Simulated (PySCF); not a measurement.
Electric field gradients and quadrupole coupling constants

Compound: mer-Mo(C2H4)3(CO)3, C₉H₁₂MoO₃ (singlet state).
Structure used (PBE0-D3(BJ)/def2-SVP), in Å, numbered top down from 1:
```xyz
25
C9H12MoO3 angstrom
Mo    -0.3170    0.0612   -0.0321
C     -0.2100    0.2988    2.2751
C     -0.4506   -1.0557    1.9985
H      0.7821    0.6173    2.6057
H     -1.0257    0.9334    2.6323
H     -1.4522   -1.4694    2.1439
H      0.3567   -1.7837    2.1137
C      0.1933    0.4180   -2.2099
C     -1.1913    0.6495   -2.0867
H      0.8653    1.2732   -2.3327
H      0.5375   -0.4979   -2.7003
H     -1.9054   -0.0915   -2.4584
H     -1.5771    1.6735   -2.0924
C      1.8558   -1.0436   -0.0946
C      2.1003    0.2805    0.1880
H      1.8632   -1.7906    0.7018
H      1.9673   -1.4255   -1.1109
H      2.4112    0.9695   -0.5994
H      2.3055    0.5992    1.2121
C     -2.2595    0.3739    0.1933
O     -3.3861    0.5534    0.3325
C     -0.0030    2.0491    0.2577
O      0.1598    3.1711    0.4206
C     -0.7367   -1.8612   -0.5481
O     -0.9934   -2.9388   -0.8391
```

Field gradients from the PBE0/pcSseg-1 (def2-TZVP on Mo) density (PySCF, non-relativistic but for the core potentials past Kr), principal values in atomic units, ordered |Vxx| ≤ |Vyy| ≤ |Vzz|:

```
atom      Vxx      Vyy      Vzz
 O21  -0.0597  -0.1477   0.2074
 O23   0.1071   0.1258  -0.2328
 O25   0.1078   0.1269  -0.2347
```

Question: Find the asymmetry η = (Vxx − Vyy)/Vzz and the couplings χ = eQV/h (234.96 MHz × Q in barn × V in au), with Q(17O) = −0.0256 b.

Answer: 
```json
{"atom": "O21", "environment": "oxygen bonded to C", "nucleus": "17O", "η": "0.42", "χzz (MHz)": "-1.248", "χxx (MHz)": "0.359", "χyy (MHz)": "0.888"}
{"atom": "O23", "environment": "oxygen bonded to C", "nucleus": "17O", "η": "0.08", "χzz (MHz)": "1.401", "χxx (MHz)": "-0.644", "χyy (MHz)": "-0.757"}
{"atom": "O25", "environment": "oxygen bonded to C", "nucleus": "17O", "η": "0.08", "χzz (MHz)": "1.412", "χxx (MHz)": "-0.648", "χyy (MHz)": "-0.763"}
```

The tensor is traceless: Vxx + Vyy + Vzz = 0.

Question: What is Vzz at O21 in SI units (1 au = 9.71736 × 10²¹ V/m²)?

Answer: 0.2074 au = 2.015 × 10²¹ V/m².

Question: What couplings would deuterons (Q(2H) = 0.00286 b) have in place of the hydrogens, at this geometry?

Answer: 
```tsv
atom	bonded to	bond length (Å)	Vzz (au)	η	χzz (kHz)
H4	C2	1.093	0.3094	0.06	208
H5	C2	1.093	0.3062	0.07	206
H6	C3	1.093	0.3063	0.07	206
H7	C3	1.093	0.3095	0.06	208
H10	C8	1.095	0.3085	0.08	207
H11	C8	1.094	0.3087	0.08	207
H12	C9	1.094	0.3047	0.05	205
H13	C9	1.094	0.3046	0.05	205
H16	C14	1.092	0.3077	0.06	207
H17	C14	1.091	0.3079	0.05	207
H18	C15	1.092	0.3077	0.05	207
H19	C15	1.092	0.3076	0.06	207
```

Geometry: PBE0-D3(BJ)/def2-SVP; no solvent, vibrations or thermal averaging. Atoms past krypton carry effective core potentials; spin–orbit coupling is left out. The small basis limits the accuracy of the gradients.

These values come from a run that also computed NMR shieldings. Time: 73 s wall, 2.9 min CPU (with the writing of density and orbital grids); peak memory 2.8 GiB. Hardware: 2 threads of an AMD EPYC 9R45, shared host with 96 logical CPUs at a one-minute load of 78.
